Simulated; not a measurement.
Nb VI, 36 electrons, occupied as [Kr]. Method: scalar-relativistic Kohn-Sham, LDA (Slater exchange, Perdew-Wang correlation), spin-polarised, spherical densities, finite nucleus; Fermi nuclear charge, rms radius 4.324 fm; computed with a radial shooting solver on a logarithmic mesh with Libxc functionals.

Normalised radial functions P(r) = r R(r), r in bohr:

r	3d	4p	4d
0.004593	0.0002	0.0072	0.0001
0.005981	0.0003	0.0115	0.0001
0.007788	0.0007	0.0184	0.0003
0.01014	0.0015	0.0291	0.0005
0.01321	0.0031	0.0455	0.0011
0.0172	0.0065	0.0699	0.0023
0.02239	0.0132	0.1049	0.0046
0.02916	0.0264	0.1523	0.0093
0.03796	0.0516	0.2117	0.0181
0.04943	0.0981	0.2768	0.0343
0.06437	0.1793	0.3322	0.0626
0.08382	0.3125	0.3501	0.1087
0.1091	0.5133	0.2939	0.1772
0.1421	0.7837	0.1342	0.2669
0.1851	1.0953	-0.1210	0.3632
0.241	1.3767	-0.3951	0.4325
0.3138	1.5266	-0.5463	0.4251
0.4086	1.4637	-0.4353	0.2952
0.532	1.1874	-0.0348	0.0311
0.6927	0.7918	0.5081	-0.3226
0.902	0.4168	0.9298	-0.6636
1.175	0.1639	1.0208	-0.8665
1.529	0.0446	0.7839	-0.8487
1.991	0.0076	0.4221	-0.6320
2.593	0.0007	0.1507	-0.3431
3.377	0.0000	0.0324	-0.1261
4.397	0.0000	0.0037	-0.0283

3d: eigenvalue -260.85 eV, 0 radial nodes, <r> = 0.432 bohr, 90 % of the charge inside 0.693 bohr. 4p: eigenvalue -94.133 eV, 2 radial nodes at r = 0.165, 0.542 bohr, <r> = 1.23 bohr, 90 % of the charge inside 1.80 bohr. 4d (empty): eigenvalue -57.502 eV, 1 radial node at r = 0.546 bohr, <r> = 1.52 bohr, 90 % of the charge inside 2.28 bohr.

The calculation behind this took 3.5 s of wall time on one thread (processor not recorded).
